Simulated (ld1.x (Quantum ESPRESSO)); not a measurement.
The numbers below are computed, except where a source is named.
**Hardness and transferability of assorted potentials**

Generated with ld1.x 7.5 (TM, RRKJ, ultrasoft, PAW), atompaw 4.2 or ONCVPSP 4.0.1. The cutoff is in Ry: for ld1.x and atompaw files where the sum of valence levels is converged to 10 mRy in a Bessel basis, for ONCV files where the hardest occupied wave has 1 mHa per electron of residual kinetic energy. The error is the largest all-electron minus pseudo excitation energy over each file’s own four to seven test configurations (ionisations up to +4, promotions, holes and added fractions of an electron), all of which were solved. The labels leave out finer settings (local radius, basis sizes, second energies), which also bear on the numbers. Spin-polarised tests are not counted. The rows are a selection from randomly drawn settings: files with unsolved tests, undetermined cutoffs or missed reference levels are left out.

A true bound ghost makes a file unfit for plane-wave use even where its test errors are small: the radial tests pick states by their node count and pass the ghost by.

| element | potential | cutoff (Ry) | largest error (meV) | bound ghosts |
| --- | --- | --- | --- | --- |
| P | TM semilocal, PBE, scalar-relativistic, rc 1.60/1.70/1.50 (spd), local p, core correction yes, reference 3s2 3p3 | 21 | +42 | none |
| Cl | ultrasoft, LDA (PZ), scalar-relativistic, rc 1.20/1.40 (sp), local smoothed, core correction yes, reference 3s2 3p5 | 30 | +7.6 | none |
| W | TM, PBE, scalar-relativistic, rc 2.70/4.00/1.80/3.35 (spdf), local s, core correction yes, reference 5d4 6s1.75 6p0 | 30 | -48 | none |
| Pt | TM, LDA (PZ), scalar-relativistic, rc 2.05/2.20/1.75 (spd), local smoothed, core correction yes, reference 5d9 6s0 6p0 | 40 | -233 | s |
| Pt | TM, LDA (PZ), scalar-relativistic, rc 2.00/1.40/1.40 (spd), local s, core correction yes, reference 5p6 5d9.5 6s0.5 6p0 | 90 | -586 | none |
| Pb | TM, LDA (PZ), scalar-relativistic, rc 1.65/2.50/2.35 (spd), local smoothed, core correction no, reference 6s2 6p2 | 40 | +502 | d, s |

**Question.** Fill in the row for Sn: TM, PBE, scalar-relativistic, rc 1.65/2.50/2.45 (spd), local s, core correction yes, reference 5s2 5p2.

**Answer.** cutoff 30 Ry, largest error -333 meV, bound ghosts: d.

**Question.** Fill in the row for Md: TM semilocal, PBEsol, scalar-relativistic, rc 2.75/2.50/2.60/0.95 (spdf), local f, core correction yes, reference 5f13 6p6 6d0 7s1 7p0.

**Answer.** cutoff 230 Ry, largest error +164 meV, bound ghosts: none.

**Question.** Fill in the row for P: TM semilocal, BP86, scalar-relativistic, rc 1.35/2.05/1.65 (spd), local s, core correction yes, reference 3s2 3p3.

**Answer.** cutoff 35 Ry, largest error +66 meV, bound ghosts: none.

Run times: 9 timed runs behind this took 0.91 to 2.9 s of wall time each (median 1.7 s), on one thread (processor not recorded).
